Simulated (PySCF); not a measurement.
Ga(H)2(F)(MeCN) (C₂H₅FGaN), SMILES CC#N.[F][GaH2] (of its parts, which are bonded in the computed structure), neutral, multiplicity 1.

Coordinates come from a ωB97X-D3(BJ)/def2-SVP optimisation. The structure was generated by enumeration; whether it is a known compound was not checked.

The numbers are results of IEF-PCM-ωB97X/def2-SVP (PySCF), not measurements.

The values are the electrostatic part of the solvation free energy, E(continuum) − E(gas) at the gas-phase geometry, in a cavity of scaled van der Waals radii (PySCF's table); cavitation and dispersion terms are not included. A continuum can't describe solvent molecules that bind to the metal. In vacuum the orbital gap is 11.49 eV. The dipole moment in vacuum is 8.12 D.

Computed values in water (ε = 78.36), dichloromethane (ε = 8.93), diethylether (ε = 4.24):
```
solvent              ε  ΔG(elec) (kcal/mol)  dipole (D)  gap (eV)
---------------  -----  -------------------  ----------  --------
water            78.36                -12.9        9.43     12.59
dichloromethane   8.93                -11.2        9.26     12.47
diethylether      4.24                 -9.3        9.06     12.33
```
